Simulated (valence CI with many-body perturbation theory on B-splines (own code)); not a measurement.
Rn⁸¹⁺: calculated level list

Level of theory: valence CI with perturbative core correlation (CI+MBPT): three valence electrons over a frozen Dirac-Fock core [He], a basis of 11 s, 11 p, 9 d, 7 f, 5 g, 2 h, 1 i functions for each j, with the one-electron correlation potential Σ1, the two-electron term Σ2, the three-electron term Σ3, Breit, model QED; selected CI, second order for the rest (own B-spline code, finite nucleus).

The last digits are not significant, and no measured levels were compared; by estimate large intervals hold to a few tenths of a per cent, small ones and those within an open d or f shell to about a per cent.

Levels 46 to 90 of 103, with energies above the lowest level, (2s^2 2p1/2) J=1/2. "Leading %" is the weight of the configuration and term that name the level; weights of strongly mixed levels are sums over their largest components and can fall short. In the jj column 3d3/2^4 stands for four electrons in 3d with j = 3/2. Lifetimes count E1, E2, E3, M1 and M2 decay at the calculated energies, and are blank where another channel may lead or the interval is too uncertain; long ones can be off by a factor of two.

```
No.  Configuration  Term    J  E (eV)  Leading %  Lifetime      g   Second component                 Leading jj
 46       2s 2p 3s   2P°  1/2   18561         90   1.19 fs  0.822  10 % 2s 2p 3s 4P°        2s 2p3/2 3s (100 %)
 47       2s 2p 3p    2D  5/2   18566         44   1.07 fs  1.286   38 % 2s 2p 3p 4D     2s 2p3/2 3p1/2 (100 %)
 48       2s 2p 3p    4P  3/2   18566         45   2.74 fs  1.605   27 % 2s 2p 3p 4S     2s 2p3/2 3p1/2 (100 %)
 49       2s 2p 3s   2P°  3/2   18571         82   2.34 fs  1.364  18 % 2s 2p 3s 4P°        2s 2p3/2 3s (100 %)
 50       2s 2p 3p    2P  1/2   18675         46   1.01 fs  1.261   22 % 2s 2p 3p 2S      2s 2p3/2 3p1/2 (99 %)
 51       2s 2p 3p    2D  3/2   18676         61   1.54 fs  0.956   20 % 2s 2p 3p 2P      2s 2p3/2 3p1/2 (99 %)
 52         2p2 3s    4P  3/2   18814         88   2.76 fs  1.637     10 % 2p2 3s 2P      2p1/2 2p3/2 3s (99 %)
 53         2p2 3s    2P  1/2   18827         66   1.35 fs  1.279     33 % 2p2 3s 4P      2p1/2 2p3/2 3s (99 %)
 54         2p2 3s    2D  5/2   18831         65   2.50 fs  1.287     34 % 2p2 3s 4P     2p1/2 2p3/2 3s (100 %)
 55         2p2 3s    2D  3/2   18842         64   1.42 fs  0.932     34 % 2p2 3s 2P     2p1/2 2p3/2 3s (100 %)
 56         2p2 3p   4P°  1/2   18897         49    638 as  1.722    28 % 2p2 3p 4D°  2p1/2 2p3/2 3p1/2 (100 %)
 57         2p2 3p   4D°  3/2   18903         54    636 as  1.108    23 % 2p2 3p 2D°  2p1/2 2p3/2 3p1/2 (100 %)
 58         2p2 3p   2F°  5/2   18915         51    637 as  1.021    30 % 2p2 3p 2D°  2p1/2 2p3/2 3p1/2 (100 %)
 59         2p2 3p   2P°  3/2   18978         44    675 as  1.284    24 % 2p2 3p 2D°   2p1/2 2p3/2 3p1/2 (99 %)
 60       2s 2p 3p    4D  7/2   19409        100   66.3 fs  1.388                        2s 2p3/2 3p3/2 (100 %)
 61       2s 2p 3p    2P  3/2   19423         55   1.50 fs  1.461   32 % 2s 2p 3p 4S     2s 2p3/2 3p3/2 (100 %)
 62       2s 2p 3p    4P  5/2   19447         53   1.63 fs  1.376   42 % 2s 2p 3p 2D     2s 2p3/2 3p3/2 (100 %)
 63       2s 2p 3p    2S  1/2   19453         47    896 as  1.324   39 % 2s 2p 3p 2P     2s 2p3/2 3p3/2 (100 %)
 64       2s 2p 3d   4D°  5/2   19496         44    303 as  1.201  22 % 2s 2p 3d 2D°     2s 2p3/2 3d3/2 (100 %)
 65       2s 2p 3d   4D°  3/2   19503         43    278 as  1.294  39 % 2s 2p 3d 4P°     2s 2p3/2 3d3/2 (100 %)
 66       2s 2p 3d   2F°  7/2   19505         45    324 as  1.175  44 % 2s 2p 3d 4F°      2s 2p3/2 3d3/2 (99 %)
 67       2s 2p 3d   4P°  1/2   19511         82    310 as  2.108  16 % 2s 2p 3d 4D°     2s 2p3/2 3d3/2 (100 %)
 68       2s 2p 3p    2D  5/2   19530         71   1.83 fs  1.247   16 % 2s 2p 3p 4D     2s 2p3/2 3p3/2 (100 %)
 69       2s 2p 3p    2P  3/2   19554         57   2.01 fs  1.215   29 % 2s 2p 3p 2D     2s 2p3/2 3p3/2 (100 %)
 70       2s 2p 3p    2S  1/2   19559         59   12.6 fs  1.712   20 % 2s 2p 3p 2P     2s 2p3/2 3p3/2 (100 %)
 71       2s 2p 3d   2D°  3/2   19607         62    289 as  0.892  13 % 2s 2p 3d 4F°      2s 2p3/2 3d3/2 (98 %)
 72       2s 2p 3d   2F°  5/2   19612         68    315 as  0.914  15 % 2s 2p 3d 4F°     2s 2p3/2 3d3/2 (100 %)
 73       2s 2p 3d   2P°  1/2   19624         72    271 as  0.595  23 % 2s 2p 3d 4D°      2s 2p3/2 3d3/2 (99 %)
 74       2s 2p 3d   4F°  9/2   19694        100   1.29 ps  1.298                        2s 2p3/2 3d5/2 (100 %)
 75       2s 2p 3d   2D°  5/2   19723         41    378 as  1.295  33 % 2s 2p 3d 4P°      2s 2p3/2 3d5/2 (98 %)
 76       2s 2p 3d   4D°  7/2   19729         51    256 as  1.264  39 % 2s 2p 3d 2F°      2s 2p3/2 3d5/2 (96 %)
 77       2s 2p 3d   2D°  3/2   19739         36    403 as  1.158  34 % 2s 2p 3d 2P°      2s 2p3/2 3d5/2 (89 %)
 78       2s 2p 3d   2P°  1/2   19759         64    387 as  0.945     7 % 2p2 3p 2P°      2s 2p3/2 3d5/2 (76 %)
 79         2p2 3p   4D°  5/2   19772         50   1.23 fs  1.396    35 % 2p2 3p 4P°   2p1/2 2p3/2 3p3/2 (98 %)
 80         2p2 3p   4P°  1/2   19783         23    724 as  1.397    21 % 2p2 3p 2S°   2p1/2 2p3/2 3p3/2 (78 %)
 81         2p2 3p   2F°  7/2   19785         58    926 as  1.204    30 % 2p2 3p 4D°   2p1/2 2p3/2 3p3/2 (88 %)
 82         2p2 3p   2D°  3/2   19787         48   1.00 fs  1.098    17 % 2p2 3p 2P°   2p1/2 2p3/2 3p3/2 (92 %)
 83         2p2 3p   4S°  3/2   19815         34   1.18 fs  1.416    28 % 2p2 3p 2D°  2p1/2 2p3/2 3p3/2 (100 %)
 84         2p2 3p   2D°  5/2   19821         55    736 as  1.165  12 % 2s 2p 3d 2D°   2p1/2 2p3/2 3p3/2 (81 %)
 85       2s 2p 3d   2F°  7/2   19824         65   1.22 fs  1.164  14 % 2s 2p 3d 4F°      2s 2p3/2 3d5/2 (90 %)
 86         2p2 3d    4F  5/2   19844         52   2.30 fs  0.941     39 % 2p2 3d 2F  2p1/2 2p3/2 3d3/2 (100 %)
 87       2s 2p 3d   2P°  3/2   19844         70    336 as  1.249   9 % 2s 2p 3d 4D°      2s 2p3/2 3d5/2 (99 %)
 88         2p2 3d    4F  3/2   19844         43    895 as  0.912     25 % 2p2 3d 2P  2p1/2 2p3/2 3d3/2 (100 %)
 89       2s 2p 3d   2D°  5/2   19845         49    263 as  1.134  15 % 2s 2p 3d 2F°      2s 2p3/2 3d5/2 (81 %)
 90         2p2 3d    4D  1/2   19853         78   1.53 fs  0.262     15 % 2p2 3d 2P  2p1/2 2p3/2 3d3/2 (100 %)
```

Cost: the run behind this took 1.9 min of wall time on one thread of Arm Neoverse V1. The host was shared, so the time is rough.
